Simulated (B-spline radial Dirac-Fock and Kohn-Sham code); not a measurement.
Successive ionisation energies of bohrium: Dirac-Fock against NIST

Level of theory: Dirac-Fock (average of configuration) total-energy differences with a finite nucleus, the Breit interaction including its frequency dependence, and self-energy and vacuum-polarisation corrections; a radial atomic solver. Each value is the difference of the configuration-average energies of two neighbouring ions in their tabulated ground configurations. Correlation and solid-state effects are left out. NIST's values refer to the lowest levels; many for high charge states are themselves semi-empirical or theoretical. Where a p, d or f shell is open in either ion the computed value averages over both j values and all terms, while the table refers to the lowest levels; that difference holds spin-orbit splitting (largest in heavy or highly charged ions), term energies where several electrons share open shells, and correlation, and it can reach 10 % or more.

```
  ion      configuration  computed (eV)    NIST (eV)         kind  NIST − computed (eV)
Bh⁷⁴⁺  [Ar] 3d10 4s2 4p3         6073.3    5830 ± 90  theoretical               -243.30
Bh⁷⁵⁺  [Ar] 3d10 4s2 4p2         6169.6   6650 ± 100  theoretical               +480.44
Bh⁷⁶⁺  [Ar] 3d10 4s2 4p1         6266.3   6760 ± 110  theoretical               +493.67
Bh⁷⁷⁺      [Ar] 3d10 4s2         7037.2   7040 ± 120  theoretical                 +2.82
Bh⁷⁸⁺      [Ar] 3d10 4s1         7144.6   7140 ± 120  theoretical                 -4.58
Bh⁷⁹⁺          [Ar] 3d10        11087.5  10930 ± 140  theoretical               -157.49
Bh⁸⁰⁺           [Ar] 3d9        11297.5  11130 ± 150  theoretical               -167.45
Bh⁸¹⁺           [Ar] 3d8        11509.1  11340 ± 160  theoretical               -169.06
Bh⁸²⁺           [Ar] 3d7        11722.3  11560 ± 170  theoretical               -162.31
Bh⁸³⁺           [Ar] 3d6        11937.2  11780 ± 190  theoretical               -157.20
Bh⁸⁴⁺           [Ar] 3d5        12153.7  11980 ± 200  theoretical               -173.74
Bh⁸⁵⁺           [Ar] 3d4        12371.9  12610 ± 220  theoretical               +238.07
Bh⁸⁶⁺           [Ar] 3d3        12591.8  12830 ± 240  theoretical               +238.23
Bh⁸⁷⁺           [Ar] 3d2        12813.2  13070 ± 250  theoretical               +256.75
Bh⁸⁸⁺           [Ar] 3d1        13036.4  13300 ± 300  theoretical               +263.62
Bh⁸⁹⁺       [Ne] 3s2 3p6        14668.9  13900 ± 300  theoretical               -768.90
Bh⁹⁰⁺       [Ne] 3s2 3p5        14873.4  14100 ± 300  theoretical               -773.41
```

Q: Where in this range is the largest relative jump, and why?

A: From Bh⁷⁸⁺ (7144.6 eV) to Bh⁷⁹⁺ (11087.5 eV), a factor of 1.55. The configuration goes from [Ar] 3d10 4s1 to [Ar] 3d10, so the next electron comes out of a deeper subshell.
